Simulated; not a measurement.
Consider the formal exchange of groups at the Sn–Si bond: `CC[SiH2][SnH3]` + `N#CN` → `N#[C][SnH3]` + `CC[SiH2]N`.

Calculated with an electronic-structure code (gas phase, PBE0-D4/def2-TZVP geometries, no zero-point term in ΔE). CCSD(T)/CBS adds triple-zeta CCSD(T) − MP2 to the extrapolated MP2 energy (def2 sets, frozen cores). This one scheme is used for every species. Functionals use def2-TZVPP. B3LYP here is the variant with VWN-RPA as its local correlation; programs differ in this. Elements past krypton have def2 core potentials. For Sn outer-core shells are correlated without core-valence functions, which leaves a few kJ/mol of doubt a bond. Each species was taken in one conformer, which may not be the lowest.

```csv
level,ΔE (kJ/mol)
r2SCAN-D4,-73.4
PBE0-D4,-62.3
B3LYP,-81.1
HF/def2-TZVPP,-107.6
MP2/def2-TZVPP,-100.6
SCS-MP2/def2-TZVPP,-106.3
CCSD/def2-TZVPP,-99.0
MP2/def2-QZVPP,-99.9
```

Problem. What does CCSD(T)/CBS give? (Best estimate.)

Solution. The calculation gave: -94.8 kJ/mol. The listed levels differ from it by 21.4, 32.5, 13.7, -12.8, -5.8, -11.5, -4.2, -5.1 kJ/mol.

Largest T1 diagnostic among the species: 0.014.

From PBE to PBE0 (25 % exact exchange), in def2-TZVPP and without D4, ΔE moves by −7.5 kJ/mol. The D4 term adds +4.2 kJ/mol with B3LYP and +2.6 kJ/mol with PBE0; it sums over pairs of atoms, weighted by their polarisabilities, and B3LYP, whose exchange is more repulsive, gets the larger term. In def2-TZVPP, CCSD(T) changes the Hartree–Fock value by +10.4 kJ/mol (the triples alone add +1.8 kJ/mol) and MP2 changes it by +6.9 kJ/mol.

CCSD(T)/CBS has its own doubt, a few kJ/mol and more with outer-core shells, so smaller differences from it don't rank the levels.

Wall times of runs on species here (5 to 14 atoms): PBE0-D4/def2-TZVPP single point (4 runs), 0.85 to 2.7 s each on 2 to 4 threads, plus one NVIDIA H100 GPU for one of the runs; PBE0-D4/def2-TZVP vibrational analysis (3 runs), 12 s to 2.2 min each on 2 to 4 threads. They ran on various AMD EPYC and Arm Neoverse processors (where recorded). Some hosts and some GPUs were shared, so the times are rough. The program was a development build.
